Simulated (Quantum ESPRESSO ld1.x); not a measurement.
Species: the radon ion Rn59+. Configuration: [Ar] 3d9 (the NIST ground configuration).

Calculated with ld1.x of Quantum ESPRESSO 7.5: scalar-relativistic Kohn-Sham, LDA (Slater exchange, Perdew-Wang correlation), spin-polarised, spherical densities, point nucleus; open shells are filled with parallel spins first.

Energy parts (eV):
part                      energy
total                  -558416.4
kinetic                 650962.1
electron-nucleus      -1287690.4
Hartree                  85578.7
exchange-correlation     -7266.7

Orbitals (lengths in bohr, moments of r in powers of bohr; <r^-3> diverges for s and p1/2; r(max) is where P^2 peaks):
[
 {"orbital": "1s up", "occ.": "1", "eigenvalue (eV)": "-102280", "<r^-3>": "-", "r(max)": "0.009122"},
 {"orbital": "1s down", "occ.": "1", "eigenvalue (eV)": "-102280", "<r^-3>": "-", "r(max)": "0.009122"},
 {"orbital": "2s up", "occ.": "1", "eigenvalue (eV)": "-21573.6", "<r^-3>": "-", "r(max)": "0.05334"},
 {"orbital": "2s down", "occ.": "1", "eigenvalue (eV)": "-21568.6", "<r^-3>": "-", "r(max)": "0.05334"},
 {"orbital": "2p up", "occ.": "3", "eigenvalue (eV)": "-18852.4", "<r^-3>": "36080", "r(max)": "0.04482"},
 {"orbital": "2p down", "occ.": "3", "eigenvalue (eV)": "-18848.2", "<r^-3>": "36100", "r(max)": "0.04481"},
 {"orbital": "3s up", "occ.": "1", "eigenvalue (eV)": "-7789.88", "<r^-3>": "-", "r(max)": "0.1487"},
 {"orbital": "3s down", "occ.": "1", "eigenvalue (eV)": "-7784.20", "<r^-3>": "-", "r(max)": "0.1487"},
 {"orbital": "3p up", "occ.": "3", "eigenvalue (eV)": "-7011.16", "<r^-3>": "9092", "r(max)": "0.1492"},
 {"orbital": "3p down", "occ.": "3", "eigenvalue (eV)": "-7005.60", "<r^-3>": "9083", "r(max)": "0.1492"},
 {"orbital": "3d up", "occ.": "5", "eigenvalue (eV)": "-6314.71", "<r^-3>": "1080", "r(max)": "0.1207"},
 {"orbital": "3d down", "occ.": "4", "eigenvalue (eV)": "-6307.94", "<r^-3>": "1079", "r(max)": "0.1207"}
]

The highest occupied level is 3d down at -6307.9 eV. Summed over all electrons, <r^2> = 0.4901 bohr^2, which gives a Langevin (diamagnetic) susceptibility term of -0.388 x 10^-6 cm^3/mol. For comparison, the ionisation energy in NIST's Atomic Spectra Database is 6318 eV (theoretical). In exact Kohn-Sham theory the highest level is minus the ionisation energy, but local and semilocal functionals leave it too shallow, through self-interaction and a potential that decays too fast; potentials with the right tail come closer. Spin moment in Bohr magnetons: 1.

Beside tabulated values, note that scalar-relativistic runs lack spin-orbit coupling.

Cost: the calculation behind this needed 0.83 s (wall time) on one thread (processor not recorded).
